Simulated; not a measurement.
The dubnium ion Db0.75+, 104.25 electrons, occupied as [Kr] 4d10 4f14 5s1.25 5p6 5d10 5f14 6s2 6p6 6d3 7s2 (fractional occupations, a model configuration). All-electron calculation, Dirac Kohn-Sham, BLYP, spin-unpolarised, spherical densities, finite nucleus; open shells are shared between the two j in proportion to 2j + 1; Fermi nuclear charge, rms radius 5.96 fm (estimated from 0.836 A^(1/3) + 0.57 fm). Program: a radial shooting solver on a logarithmic mesh with Libxc functionals.

Normalised radial functions P(r) = r R(r) (large component), r in bohr:

```
   r/bohr * 6p3/2, o 5f5/2, + 7s1/2 (the largest magnitude, 1.17, reaches the edge; | marks zero, & curves that meet)
0.0005607                             &+
 0.000766                             &+
 0.001046                             &+
  0.00143                             &+
 0.001953                             &+
  0.00269                             &+
 0.003674                             &+
  0.00502                             o&
 0.006858                             o&
 0.009369                             o+*
   0.0129                             &  *
  0.01763                            +o   *
  0.02408                           + o   *
   0.0329                           + |o  *
  0.04494                            +|o*
  0.06189                           * |+ o
  0.08455                       *     |  +  o
   0.1155                        *    |+        o
   0.1578                           + | *           o
   0.2173                          +  |       *     o
   0.2969                             |+  *o
   0.4056                   o *       |    +
   0.5541     o            *          |+
    0.757  o                    +     |  *
    1.042        o              +     |                  *
    1.424                 o           |  +                  *
    1.946                        o    |            +*
    2.658                            o|     *         +
    3.631                             o*         +
    5.001                             &    +
    6.832                             &+
    9.334                             &
```

6p3/2: eigenvalue -40.352 eV, 4 radial nodes at r = 0.0528, 0.147, 0.329, 0.720 bohr, <r> = 1.46 bohr, 90 % of the charge inside 2.11 bohr. 5f5/2: eigenvalue -36.526 eV, 1 radial node at r = 0.334 bohr, <r> = 0.865 bohr, 90 % of the charge inside 1.34 bohr. 7s1/2: eigenvalue -11.815 eV, 6 radial nodes at r = 0.0118, 0.0506, 0.131, 0.284, 0.584, 1.31 bohr, <r> = 2.90 bohr, 90 % of the charge inside 4.22 bohr.

Run time: the run behind this took 0.23 s of wall time on one thread (processor not recorded).
